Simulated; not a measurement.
`[F][Ge]([F])([Cl])[SeH]` + `C=C(C)[SiH2]F` → `C=C([SeH])[SiH2]F` + `[CH3][Ge]([F])([F])[Cl]`  (redistribution)

Program: an electronic-structure code. Geometries: PBE0-D4/def2-TZVP. ΔE: electronic, gas phase. CBS: MP2 limit from def2 TZ/QZ plus the TZ coupled-cluster correction, frozen cores. DFT in def2-TZVPP. For Ge, Se outer-core shells are correlated without core-valence functions, which leaves a few kJ/mol of doubt a bond. Scalar relativity is left out up to krypton. One conformer a species, not always the lowest.

`[F][Ge]([F])([Cl])[SeH]`:

Z-matrix (Å, degrees):
```
Ge
F 1 1.715
Cl 1 2.114 2 106.0
F 1 1.714 2 105.0 3 -115.1
Se 1 2.308 2 113.1 3 128.0
H 5 1.470 1 90.1 2 -73.6
```

`C=C(C)[SiH2]F`:

Cartesian coordinates in Å:
```
C 0.136 -1.361 -0.814
C 0.060 -0.291 -0.025
C 0.372 -0.344 1.441
Si -0.452 1.339 -0.753
F -0.734 1.154 -2.319
H -0.092 -1.311 -1.873
H 0.432 -2.333 -0.424
H 1.191 0.335 1.698
H -0.490 -0.037 2.042
H 0.658 -1.352 1.750
H -1.699 1.843 -0.122
H 0.618 2.358 -0.600
```

`C=C([SeH])[SiH2]F`:

Cartesian coordinates in Å:
```
C 0.176 1.594 -0.522
C -0.015 0.278 -0.478
Se -0.377 -0.712 -2.072
Si -0.136 -0.707 1.085
F 0.304 0.213 2.319
H 0.213 2.154 -1.451
H 0.302 2.158 0.397
H 0.276 -1.947 -1.610
H 0.783 -1.870 1.015
H -1.526 -1.162 1.316
```

`[CH3][Ge]([F])([F])[Cl]`:

```xyz
8

C    -0.061    1.050   -0.300
Ge    0.079   -0.777    0.261
F     1.700   -1.340    0.172
F    -0.347   -0.961    1.916
Cl   -1.110   -2.147   -0.837
H     0.577    1.664    0.335
H     0.259    1.133   -1.338
H    -1.097    1.376   -0.209
```

Q: Is it downhill or uphill in electronic energy at CCSD(T)/CBS, and by how much? (Best estimate.)

A: the program gave: Uphill: ΔE = +8.9 kcal/mol.

Q: What do these levels give: PBE-D4, ωB97X-V, B2PLYP, PBE, MP2/def2-TZVPP, MP2/def2-QZVPP? (Estimate.)

A: the program gave: PBE-D4 10.1, ωB97X-V 10.3, B2PLYP 9.8, PBE 10.2, MP2/def2-TZVPP 8.2, MP2/def2-QZVPP 8.3 kcal/mol.

Largest T1 diagnostic among the species: 0.011.

In def2-TZVPP, CCSD(T) changes the Hartree–Fock value by −3.5 kcal/mol (the triples alone add −0.5 kcal/mol) and MP2 changes it by −4.0 kcal/mol.

Wall-clock times of runs on species here (6 to 12 atoms): PBE-D4/def2-TZVPP single point (4 runs), 1.8 to 3.2 s each; PBE0-D4/def2-TZVPP single point (4 runs), 2.2 to 7.5 s each; wB97X-V/def2-TZVPP single point (4 runs), 6 to 10 s each; PBE0-D4/def2-TZVP relaxation (4 runs), 22 to 44 s each; PBE0-D4/def2-TZVP vibrational analysis (2 runs), 93 s to 2.1 min each; CCSD(T)/def2-TZVPP single point (4 runs), 1.8 to 4.3 min each. They ran on 4 threads of Arm Neoverse V1 or Arm Neoverse V2 (where recorded). Some hosts were shared, and the program was a development build.
